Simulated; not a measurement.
Q: These are the eigenvalues of the occupied orbitals of an atom or ion with whole-number occupations (eV). Method: scalar-relativistic Kohn-Sham, PBE, spin-polarised, spherical densities, finite nucleus; Fermi nuclear charge, rms radius of each element as measured or else 0.836 A^(1/3) + 0.57 fm; computed with a radial shooting solver on a logarithmic mesh with Libxc functionals.

1s down: -115926.9
1s up: -115926.9
2s up: -21684.40
2s down: -21684.40
2p up: -18030.86
2p down: -18030.85
3s up: -5480.949
3s down: -5480.691
3p up: -4465.997
3p down: -4465.728
3d up: -3581.902
3d down: -3581.695
4s up: -1402.094
4s down: -1401.924
4p up: -1070.301
4p down: -1070.161
4d up: -735.2539
4d down: -735.1017
4f up: -380.1617
4f down: -379.9150
5s up: -317.4033
5s down: -316.5362
5p up: -215.0407
5p down: -213.8594
5d up: -106.9914
5d down: -105.4581
6s up: -55.9227
6s down: -54.2084
6p up: -31.1278
6p down: -29.7845
5f up: -11.3590
7s up: -10.0354
7s down: -9.7386

Which element is it, and in what charge state? The configuration may be excited. Open shells, if any, are filled with parallel spins first.

A: Z = 92, uranium, charge +1: U+ in [Rn] 5f3 7s2. The list shows which subshells hold electrons but not how many an open one holds; the 1s level, -4260.2 hartree, gives Z - s = 92.3 by -(Z - s)^2/2, which with screening and relativity narrows Z to a few neighbours, and the depths of the outer levels then fix element, charge and occupations together.

Run time: the run behind this took 0.26 s (wall time) on one thread (processor not recorded).
